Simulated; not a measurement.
Reaction (substitution at a C–Si bond): `FC([SiH3])([SiH3])Cl` + H–F → `FC(F)([SiH3])Cl` + SiH₄

Computed with an electronic-structure code on PBE0-D4/def2-TZVP structures; ΔE is electronic, products minus reactants. CBS: MP2 limit from def2 TZ/QZ plus the TZ coupled-cluster correction, frozen cores. This one scheme is used for every species. DFT in def2-TZVPP.

| level | ΔE (kJ/mol) |
| --- | --- |
| PBE-D4 | 28.7 |
| r2SCAN | 19.7 |
| CCSD(T)/def2-TZVPP | 34.5 |
| SCS-MP2/def2-QZVPP | 41.0 |

What does CCSD(T)/CBS give? (An estimate is asked.)

Computed: +43.3 kJ/mol. The listed levels differ from it by -14.6, -23.6, -8.8, -2.3 kJ/mol.

Largest T1 diagnostic among the species: 0.012.

From PBE to PBE0 (25 % exact exchange), in def2-TZVPP and without D4, ΔE moves by +3.7 kJ/mol. The D4 term adds +12.9 kJ/mol with B3LYP and +7.1 kJ/mol with PBE0; it sums over pairs of atoms, weighted by their polarisabilities, and B3LYP, whose exchange is more repulsive, gets the larger term. In def2-TZVPP, CCSD(T) changes the Hartree–Fock value by +27.5 kJ/mol (the triples alone add +2.4 kJ/mol) and MP2 changes it by +37.8 kJ/mol.

CCSD(T)/CBS has its own doubt, a few kJ/mol and more with outer-core shells, so smaller differences from it don't rank the levels.

B3LYP here is the variant with VWN-RPA as its local correlation; programs differ in this.

Wall times of runs on species here (2 to 11 atoms): PBE-D4/def2-TZVPP single point (4 runs), 0.2 to 1.9 s each; CCSD(T)/def2-TZVPP single point (4 runs), 0.25 to 96 s each. They ran on 2 to 4 threads of AMD EPYC 9R45 or Arm Neoverse V1 (where recorded). Some hosts were shared, and the program was a development build.
